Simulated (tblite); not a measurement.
Species: C7H9BSi.
SMILES with atom numbers: `[BH2:1][C@@H:2]1[SiH2:3][C:4](=[CH2:5])/[C:6]1=[CH:7]/[C:8]#[CH:9]` (hydrogens: H10, H11 on B1; H12 on C2; H13, H14 on Si3; H15, H16 on C5; H17 on C7; H18 on C9)

Computed with GFN2-xTB (tblite), gas phase: L-BFGS steps from a force-field or distance-geometry start until the largest atomic force falls under 0.01 eV/Å.

Step 23: E = -609.0100 eV
```
atom  x, y, z in Å  |  force x, y, z in eV/Å
B1     -1.1265   -1.6132   -0.9197    0.004  -0.041  -0.057
C2     -0.3355   -1.0063    0.2444   -0.072  -0.047   0.068
Si3    -1.7539   -0.0666    1.2273   -0.040  -0.063   0.012
C4     -0.7209    1.2710    0.3779    0.014   0.065   0.098
C5     -0.8472    2.5542    0.0591    0.006   0.050  -0.034
C6      0.3337    0.3168    0.0297    0.036   0.028  -0.053
C7      1.6194    0.5412   -0.2678    0.092  -0.017  -0.014
C8      2.5551   -0.4886   -0.4754   -0.069   0.036  -0.012
C9      3.3727   -1.3522   -0.6511    0.080  -0.071  -0.024
H10    -1.4716   -2.7319   -0.8758   -0.002   0.000   0.017
H11    -1.4509   -0.9421   -1.8251    0.022  -0.021  -0.007
H12     0.2590   -1.6970    0.8360    0.005  -0.087   0.026
H13    -3.1640   -0.2310    0.8842   -0.013   0.007  -0.028
H14    -1.5752   -0.1972    2.6750    0.030   0.015  -0.007
H15    -1.6955    3.1403    0.3701   -0.017  -0.009   0.014
H16    -0.1130    3.0643   -0.5443    0.049   0.039  -0.015
H17     2.0137    1.5463   -0.3423   -0.049   0.062  -0.009
H18     4.0917   -2.1017   -0.8137   -0.076   0.055   0.024
```

Step 24: E = -609.0119 eV
```
atom  x, y, z in Å  |  force x, y, z in eV/Å
B1     -1.1235   -1.6141   -0.9204   -0.006  -0.039  -0.059
C2     -0.3381   -1.0040    0.2472   -0.057  -0.076   0.029
Si3    -1.7570   -0.0665    1.2289   -0.028  -0.047   0.015
C4     -0.7189    1.2727    0.3840   -0.010   0.053   0.087
C5     -0.8428    2.5551    0.0602    0.002   0.025  -0.029
C6      0.3339    0.3182    0.0321    0.006   0.005  -0.027
C7      1.6185    0.5442   -0.2683    0.046   0.008  -0.027
C8      2.5533   -0.4829   -0.4800   -0.038  -0.010  -0.003
C9      3.3690   -1.3492   -0.6506    0.048  -0.041  -0.020
H10    -1.4731   -2.7319   -0.8741    0.009   0.008   0.023
H11    -1.4439   -0.9488   -1.8321    0.032  -0.015   0.008
H12     0.2537   -1.6981    0.8382    0.006  -0.067   0.027
H13    -3.1678   -0.2336    0.8819    0.025   0.018  -0.011
H14    -1.5700   -0.2047    2.6761    0.009   0.023  -0.025
H15    -1.6903    3.1426    0.3704   -0.009   0.007   0.006
H16    -0.1063    3.0574   -0.5472    0.032   0.055  -0.003
H17     2.0098    1.5495   -0.3471   -0.041   0.086   0.000
H18     4.0848   -2.0996   -0.8107   -0.026   0.008   0.009
```

Problem. Estimate the geometry and energy of step 25. (The exact step hangs on the optimiser's Hessian estimate; all steps are aligned on step 24, rigid shifts and turns removed.)

Solution. E = -609.0130 eV, largest force 0.083 eV/Å
```
atom  x, y, z in Å  |  force x, y, z in eV/Å
B1     -1.1218   -1.6155   -0.9216   -0.001  -0.029  -0.036
C2     -0.3406   -1.0038    0.2495   -0.020  -0.064  -0.009
Si3    -1.7592   -0.0673    1.2301   -0.002  -0.018   0.008
C4     -0.7175    1.2747    0.3893   -0.010   0.024   0.054
C5     -0.8400    2.5563    0.0603    0.000  -0.001  -0.013
C6      0.3340    0.3191    0.0332   -0.019  -0.016   0.009
C7      1.6184    0.5463   -0.2689   -0.015   0.026  -0.028
C8      2.5518   -0.4801   -0.4830   -0.005  -0.035  -0.002
C9      3.3671   -1.3474   -0.6506    0.004   0.002  -0.011
H10    -1.4741   -2.7320   -0.8727    0.011   0.001   0.022
H11    -1.4389   -0.9531   -1.8362    0.034  -0.008   0.006
H12     0.2508   -1.7003    0.8397   -0.008  -0.039   0.018
H13    -3.1700   -0.2349    0.8803    0.039   0.022  -0.003
H14    -1.5668   -0.2089    2.6763   -0.004   0.025  -0.025
H15    -1.6872    3.1443    0.3707    0.003   0.018  -0.004
H16    -0.1016    3.0546   -0.5492    0.011   0.053   0.012
H17     2.0066    1.5528   -0.3501   -0.036   0.075   0.006
H18     4.0803   -2.0984   -0.8087    0.019  -0.037  -0.003
```

The energy changes by -0.0012 eV. The first-order estimate −F·Δx gives -0.0017 eV and the mean of the old and new forces, exact on a quadratic surface, -0.0012 eV. The step makes an angle of 68° with the force vector and moves no atom by more than 0.008 Å.

What follows is the cost of the whole relaxation. On an Arm Neoverse N1 with one thread, no GPU (shared host), this took 1.4 s.
